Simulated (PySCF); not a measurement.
Compound: C4H6FN2O2 (charge +1).
SMILES: `COC[N+]1=C(F)ON=C1`

Level of theory: PySCF 2.14.0, density-fitted response routines, TDDFT wB97X-D/def2-SVPD, vertical, gas phase, core orbitals frozen in the response. Isolated species at its GFN2-xTB geometry (one conformer only). Torsions of this conformer, `[CH3:1][O:2][CH2:3][n+:4]1[cH:5][n:6][o:7][c:8]1[F:9]`: C1–O2–C3–N4 180°, O2–C3–N4–C5 0°.

Question: What does the calculation give for the low-lying excited states?

Answer: 

```csv
state,E (eV),λ (nm),ν̃ (cm⁻¹),f,|μ| (D),symmetry,"main configurations (H = HOMO, L = LUMO)"
S1,5.97,207.8,48130,0.0006,0.16,–,H→L (96%)
S2,6.69,185.4,53940,0.0072,0.53,A″,H-3→L (87%)
S3,6.99,177.5,56340,0.027,1.02,A′,H→L+1 (91%)
S4,7.18,172.8,57880,0.100,1.91,A′,H-2→L (88%)
S5,7.71,160.9,62160,0.0024,0.29,A″,H-3→L+1 (80%)
S6,7.90,156.9,63750,0.0005,0.12,–,H-1→L (81%)
S7,8.06,153.9,64990,0.0021,0.27,A′,"H-2→L+1 (42%), H-4→L (38%), H-6→L (12%)"
S8,8.09,153.2,65290,0.015,0.71,A″,"H→L+2 (47%), H→L+3 (42%)"
```

Triplets (Tamm–Dancoff): T1 4.98 eV, H-2→L (72%), H→L (14%), H-2→L+1 (8%); T2 5.80 eV, H→L (41%), H-2→L+1 (40%); T3 5.82 eV, H-3→L (60%), H-3→L+1 (34%).

The lowest singlet lies at 5.97 eV (208 nm, ultraviolet) and is very weak; its leading configuration is HOMO→LUMO (96%). The most intense listed level is S4 at 7.18 eV (173 nm, f = 0.100), 1.21 eV above S1. Löwdin shares by element: HOMO oxygen 57% or more, carbon 21% or more, hydrogen 6% or more (atoms not listed hold the other 17%); LUMO carbon 35% or more, oxygen 21% or more, nitrogen 17% or more, fluorine 11% (atoms not listed hold the other 16%). Orbital energies (eV): HOMO-3 -17.01, HOMO-2 -16.57, HOMO-1 -16.44, HOMO -14.74, LUMO -4.97, LUMO+1 -3.71, LUMO+2 -2.71. The listed states span 2.13 eV, and the widest gap between neighbours is 0.72 eV (S1 to S2). Of the 8 states listed, 3 reach f = 0.01 and 1 stays under 0.0005. Symmetry labels in Cs follow from the direction of the transition dipole and are given only for states with f of 0.002 or more. Only the lowest 8 singlets were computed, as vertical energies without vibronic structure.

Hardware: one thread of an Intel Xeon Platinum 8259CL at 2.50 GHz, no GPU, shared host with 32 logical CPUs at a one-minute load of 20. Cost: 70 s, 0.99 GiB resident at most.
